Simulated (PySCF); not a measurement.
Spectra and structures to be paired. Method used: TDDFT CAM-B3LYP/def2-SVPD, vertical, gas phase, core orbitals frozen in the response (PySCF 2.14.0, density-fitted response routines). Geometries: GFN2-xTB; one conformer of each isolated species. Triplets are in the Tamm–Dancoff approximation.

A. `O=Cc1cpccc1F`
B. `FC1(F)[C@@H]2CC(=S)[C@H]1C2`
C. `C=N[SiH2]N(C)C`

Lowest singlet levels (six at most, fewer where fewer were computed) with oscillator strengths:

1. 481 nm (f 0.000); 218 nm (f 0.300); 195 nm (f 0.079); 194 nm (f 0.009); 183 nm (f 0.011); 176 nm (f 0.006); T1 2.13 eV
2. 335 nm (f 0.000); 290 nm (f 0.058); 247 nm (f 0.001); 242 nm (f 0.051); 236 nm (f 0.014); 215 nm (f 0.593); T1 3.12 eV
3. 305 nm (f 0.000); 233 nm (f 0.002); 208 nm (f 0.028); 198 nm (f 0.037); 189 nm (f 0.010); 180 nm (f 0.016); T1 3.46 eV

Problem. Which spectrum belongs to which structure?

Solution. 1 = B, 2 = A, 3 = C.
- A: S1 at 3.71 eV, HOMO-1→LUMO (76%), HOMO-3→LUMO (10%), HOMO-1→LUMO+2 (9%); Löwdin shares by element: HOMO carbon 43% or more, phosphorus 29% (atoms not listed hold the other 27%); LUMO carbon 45% or more, oxygen 16% (atoms not listed hold the other 39%); HOMO -8.70 and LUMO -1.50 eV; point group Cs, 1 of its 6 listed states under f = 0.0005.
- B: S1 at 2.58 eV, HOMO→LUMO (99%); S1 has the pattern of n→π* at C=S; HOMO -7.93 and LUMO -1.10 eV.
- C: S1 at 4.07 eV, HOMO-1→LUMO (90%); Löwdin shares by element: HOMO nitrogen 54% or more, carbon 17% or more, silicon 8% (atoms not listed hold the other 22%); LUMO carbon 40% or more, nitrogen 34% or more, hydrogen 16% or more; HOMO -7.61 and LUMO 0.40 eV.

Time and hardware: 3 timed runs behind this (TDDFT CAM-B3LYP/def2-SVPD; inputs of 13 to 16 atoms) took 34 s to 2.3 min of wall time each, on one thread of Arm Neoverse V1 or Intel Xeon (where recorded). Some hosts were shared, so the times are rough.
